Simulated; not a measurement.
Reactions of GeH7NSSi, SMILES `N[SiH2][S][GeH3]`.

Program: an electronic-structure code. Geometries: PBE0-D4/def2-TZVP. ΔE: electronic, gas phase. CBS: MP2 limit from def2 TZ/QZ plus the TZ coupled-cluster correction, frozen cores. This one scheme is used for every species, atoms too. DFT in def2-TZVPP. No spin–orbit coupling; open shells (•) take unrestricted orbitals. Spin–orbit coupling would lower the free atoms: a little for S, Si; clearly for Ge. def2 core potentials past Kr. Bonds to Ge, Te are less sure, by a few kJ/mol each and by 10 to 20 or more in all where they break to atoms, as the def2 sets lack core-valence functions. Scalar relativity is left out up to krypton. Each species was taken in one conformer, which may not be the lowest.

```
                                                                                                   reaction  B2PLYP (eV)  CCSD(T)/CBS(def2) (eV)
`N[SiH2][S][GeH3]` + `[SiH3][GeH2][SiH2][GeH2][GeH3]` → `[GeH3][SiH2][GeH2][SiH2][GeH2][GeH3]` + `N[SiH2]S`         0.31                    0.26
                                                            `N[SiH2][S][GeH3]` → Ge• + 7 H• + N• + S• + Si•        34.07                   34.76
                                                  `N[SiH2][S][GeH3]` + `BSC` → `BS[CH2][GeH3]` + `N[SiH2]S`         0.72                    0.69
                                   `N[SiH2][S][GeH3]` + `N[SiH](N)Cl` → `N[SiH2]N[SiH](N)Cl` + `[SH][GeH3]`        -0.03                   -0.01
                                     `N[SiH2][S][GeH3]` + `N[SiH](N)O` → `N[SiH2]N[SiH](N)O` + `[SH][GeH3]`        -0.10                   -0.07
                                                               `N[SiH2][S][GeH3]` → `[SH][GeH3]` + `N[SiH]`         2.25                    2.39
                                               `N[SiH2][S][GeH3]` + `OC[TeH]` → `OC[Te][GeH3]` + `N[SiH2]S`        -0.13                   -0.13
                                                             `N[SiH2][S][GeH3]` → `[GeH3]`• + `N[SiH2][S]`•         3.41                    3.68
                                        `N[SiH2][S][GeH3]` + `OC(F)(F)F` → `FC(F)(F)[O][GeH3]` + `N[SiH2]S`         0.14                    0.21
                                                             `N[SiH2][S][GeH3]` → `[S][GeH3]`• + `N[SiH2]`•         3.84                    4.13
```

Largest T1 diagnostic: 0.017, for `N[SiH2][S]`•.

Wall-clock times of runs on species here (4 to 20 atoms): PBE0-D4/def2-TZVPP single point (20 runs), 0.7 to 13 s each on 2 to 6 threads, plus one NVIDIA H100 GPU for 4 of the runs; PBE0-D4/def2-TZVP relaxation (20 runs), 3.5 s to 3.9 min each on 2 to 6 threads, plus one NVIDIA H100 GPU for 4 of the runs; CCSD(T)/def2-TZVPP single point (20 runs), 2.8 s to 6.7 min each on 2 to 6 threads, plus one NVIDIA H100 GPU for 4 of the runs; PBE0-D4/def2-TZVP vibrational analysis (14 runs), 6.5 s to 6.4 min each on 2 to 4 threads. They ran on various AMD EPYC and Arm Neoverse processors (where recorded). Some hosts and some GPUs were shared, and the program was a development build.
